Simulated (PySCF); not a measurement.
C3H12BeOSi2 (SMILES C[Si](C)(C)[Be][O][SiH3]), singlet, at a GFN2-xTB geometry (such geometries of metal compounds can be far from the true shape), atoms displaced at random by about 0.03 Å a coordinate. Base run: TPSS/STO-3G, gradient run with PySCF.

The PySCF input:
```python
from pyscf import gto, scf, dft

mol = gto.M(
    atom='''
Be    0.10941808    0.29683289   -0.61185932
Si   -0.10775201   -0.65426883    1.33229389
C    -1.77693507   -1.47442432    1.67860259
C     0.11664078    0.56159945    2.82857215
C     1.17598899   -2.06199210    1.64086864
H    -1.82131284   -1.94952438    2.63916567
H    -2.59159913   -0.75496575    1.65316406
H    -1.99733289   -2.29769952    0.90732564
H    -0.57764023    1.33180227    2.80096304
H     1.08325556    1.07291283    2.83520218
H     0.05556637   -0.01794654    3.81237266
H     2.17682060   -1.68186471    1.58137374
H     1.04765712   -2.83255883    0.97600471
H     1.09244011   -2.50031372    2.64511599
O     0.13373931    0.94389588   -1.84977022
Si    0.28309478    1.61759593   -3.33835133
H    -0.71681213    0.89752373   -4.22801662
H     1.63769284    1.48359570   -3.77140166
H    -0.12176589    3.06233834   -3.18100299
''',
    basis='sto-3g',
    verbose=4,
)

mf = dft.RKS(mol)
mf.xc = 'tpss'
mf.kernel()
g = mf.nuc_grad_method()
grad = g.kernel()
```

The coordinate followed is y of atom 2.

The base run was repeated with changes; each row names its change, and settings that it needs were set with it.

| change | dE/dx (Eh/bohr) | net force (Eh/bohr) |
|---|---|---|
| base | -0.002177 | 0.000183 |
| finite difference step (bohr) = 1e-3; conv_tol = 1e-11 | -0.002161 | - |
| finite difference step (bohr) = 0.01; conv_tol = 1e-11 | -0.002162 | - |
| grids.level = 0; grid_response = off | -0.000822 | 0.007263 |
| finite difference step (bohr) = 0.2; conv_tol = 1e-11 | -0.002827 | - |
| grids.level = 1; grid_response = on | -0.002197 | 0.000000 |
| finite difference step (bohr) = 0.05; conv_tol = 1e-11 | -0.002203 | - |
| grid_response = on | -0.002161 | 0.000000 |
| grids.level = 1; grid_response = off | -0.002146 | 0.000556 |
| grids.level = 0; grid_response = on | -0.001373 | 0.000000 |
| grids.level = 5; grid_response = off | -0.002156 | 0.000013 |
| density fitting = on; auxbasis_response = off | -0.002102 | 0.000523 |

The net force is zero for an exact gradient.
